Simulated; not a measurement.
Results of a calculation; reference values are marked as such.
Kinetic energies: the exact non-interacting value of the Kohn-Sham orbitals and orbital-free approximations, as 100 (|E| - |E exact|)/|E exact|, negative where the magnitude is too small. Species: Bk4+ [Rn] 5f7; Rf2+ [Rn] 5f14 7s2; Hg2+ [Xe] 4f14 5d10. Level of theory: non-relativistic Kohn-Sham, LDA (Slater exchange, Perdew-Wang correlation), spin-polarised, spherical densities, point nucleus (a radial shooting solver on a logarithmic mesh with Libxc functionals). Every spin shell is full or empty, so the densities are truly spherical. Functionals are evaluated on that one density, not self-consistently.

| functional | Bk4+ | Rf2+ | Hg2+ |
|---|---|---|---|
| exact (hartree) | 29083.2 | 34320.8 | 18397.2 |
| Thomas-Fermi | -4.32 | -4.23 | -4.62 |
| von Weizsacker | -66.84 | -67.62 | -64.62 |
| TF + vW/9 | -0.64 | -0.63 | -0.69 |
| TF + vW/5 | +2.31 | +2.25 | +2.45 |
| APBEK | +0.06 | +0.05 | +0.04 |
| Perdew 92 | -0.63 | -0.63 | -0.68 |
| Thakkar | -0.82 | -0.84 | -0.79 |
| PG1 | +11.52 | +11.21 | +12.38 |
| Ernzerhof | -0.45 | -0.45 | -0.48 |

Time and hardware: 3 timed runs behind this took 0.24 to 0.32 s of wall time each, on one thread (processor not recorded).
